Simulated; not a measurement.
Species: Bh+. Configuration: [Rn] 5f14 6d4 7s2.

All-electron calculation, scalar-relativistic Kohn-Sham, LDA (Slater exchange, VWN5 correlation), spin-polarised, spherical densities, finite nucleus; open shells are filled with parallel spins first (spin-orbit coupling, left out, can overturn this in heavy ions); Fermi nuclear charge, rms radius 5.97 fm (estimated from 0.836 A^(1/3) + 0.57 fm); hard spherical wall at 1.5 bohr. Program: a radial shooting solver on a logarithmic mesh with Libxc functionals.

Energy parts (hartree):
part                        energy
total                  -41380.1076
kinetic                 53164.1520
electron-nucleus      -109504.4060
Hartree                 15578.9660
exchange-correlation     -618.8196

Orbitals (lengths in bohr, moments of r in powers of bohr; r(90%) holds 90 % of the orbital's charge):
orbital	occ.	eigenvalue (hartree)	r(90%)
1s up	1	-6230.715	0.0202
1s down	1	-6230.713	0.0202
2s up	1	-1234.932	0.0708
2s down	1	-1234.902	0.0708
2p up	3	-956.0960	0.0725
2p down	3	-956.0685	0.0725
3s up	1	-321.6763	0.172
3s down	1	-321.6593	0.172
3p up	3	-246.7523	0.187
3p down	3	-246.7349	0.187
3d up	5	-196.5526	0.177
3d down	5	-196.5286	0.177
4s up	1	-84.83308	0.357
4s down	1	-84.80591	0.357
4p up	3	-60.59925	0.399
4p down	3	-60.57278	0.399
4d up	5	-41.52679	0.421
4d down	5	-41.49670	0.421
4f up	7	-23.07192	0.419
4f down	7	-23.04254	0.418
5s up	1	-16.92615	0.710
5s down	1	-16.86978	0.711
5p up	3	-9.19416	0.832
5p down	3	-9.14155	0.831
5d up	5	-2.66182	0.967
5d down	5	-2.60816	0.965
5f up	7	3.46365	1.11
5f down	7	3.52814	1.10
6s up	1	1.21246	1.21
6s down	1	1.30516	1.21
6p up	3	4.31628	1.25
6p down	3	4.42677	1.25
6d up	4	7.93217	1.27
6d down	0	8.04735	1.27
6f up	0	12.30509	1.29
6f down	0	12.41168	1.29
7s up	1	14.64567	1.32
7s down	1	14.72873	1.32
7p up	0	18.98780	1.33
7p down	0	19.06694	1.33
7d up	0	23.27255	1.33
7d down	0	23.35108	1.33

The highest occupied level is 7s down at 400.79 eV. The configuration is held as typed, so some empty levels lie below it. Spin moment in Bohr magnetons: 4. The electron density at the nucleus is 2.558e+07 e/bohr^3 (large components only). The pressure on the wall is 258000 GPa. Summed over all electrons, <r^2> = 33.81 bohr^2, which gives a Langevin (diamagnetic) susceptibility term of -26.8 x 10^-6 cm^3/mol. The density falls to 0.001 e/bohr^3 at r = 1.49 bohr. The spin density at the nucleus is -93.4 e/bohr^3 (1s -9.0, 2s -39.5, 3s 7.6, 4s 18.5, 5s 5.4, 6s -106.3, 7s 30.0).

Timing: the calculation behind this took 0.34 s of wall time on one thread (processor not recorded).
